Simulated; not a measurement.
Results of a calculation; reference values are marked as such.
Species: Ts I. Configuration: [Rn] 5f14 6d10 7s2 7p5 (a chosen configuration; the ground configuration is not known). Level of theory: Dirac Kohn-Sham, PBEsol, spin-unpolarised, spherical densities, point nucleus; open shells are shared between the two j in proportion to 2j + 1 (a radial shooting solver on a logarithmic mesh with Libxc functionals).

Normalised radial functions P(r) = r R(r) (large component), r in bohr:

r,7s1/2,7p3/2
0.002498,0.0942,0.0059
0.002932,0.0925,0.0077
0.00344,0.0887,0.0099
0.004037,0.0821,0.0127
0.004738,0.0725,0.0163
0.005604,0.0585,0.0209
0.006577,0.0412,0.0262
0.007718,0.0200,0.0326
0.009057,-0.0048,0.0399
0.01063,-0.0324,0.0480
0.01247,-0.0612,0.0566
0.01464,-0.0889,0.0651
0.01718,-0.1121,0.0725
0.02016,-0.1266,0.0774
0.02365,-0.1278,0.0780
0.02776,-0.1116,0.0725
0.03257,-0.0756,0.0590
0.03823,-0.0208,0.0363
0.04486,0.0467,0.0049
0.05264,0.1145,-0.0322
0.06178,0.1646,-0.0690
0.0725,0.1775,-0.0965
0.08508,0.1383,-0.1041
0.09984,0.0465,-0.0835
0.1172,-0.0774,-0.0334
0.1375,-0.1907,0.0364
0.1613,-0.2411,0.1040
0.1893,-0.1895,0.1405
0.2222,-0.0377,0.1222
0.2607,0.1587,0.0449
0.306,0.3045,-0.0670
0.3591,0.3100,-0.1647
0.4214,0.1456,-0.1961
0.4945,-0.1277,-0.1333
0.5803,-0.3799,0.0071
0.681,-0.4780,0.1691
0.7991,-0.3567,0.2818
0.9453,-0.0304,0.2902
1.109,0.3543,0.1808
1.302,0.6805,-0.0135
1.528,0.8596,-0.2389
1.793,0.8701,-0.4403
2.104,0.7489,-0.5788
2.469,0.5610,-0.6384
2.897,0.3686,-0.6233
3.4,0.2121,-0.5507
3.99,0.1058,-0.4434
4.682,0.0450,-0.3250
5.495,0.0160,-0.2163
6.448,0.0047,-0.1303
7.567,0.0011,-0.0702
8.88,0.0002,-0.0332
10.42,0.0000,-0.0135

7s1/2: eigenvalue -24.608 eV, 6 radial nodes at r = 0.00880, 0.0402, 0.106, 0.229, 0.461, 0.958 bohr, <r> = 1.87 bohr, 90 % of the charge inside 2.67 bohr. 7p3/2: eigenvalue -4.787 eV, 5 radial nodes at r = 0.0459, 0.127, 0.279, 0.576, 1.29 bohr, <r> = 3.14 bohr, 90 % of the charge inside 4.71 bohr.

Run time: the run behind this needed 4.9 s of wall time on one thread (processor not recorded).
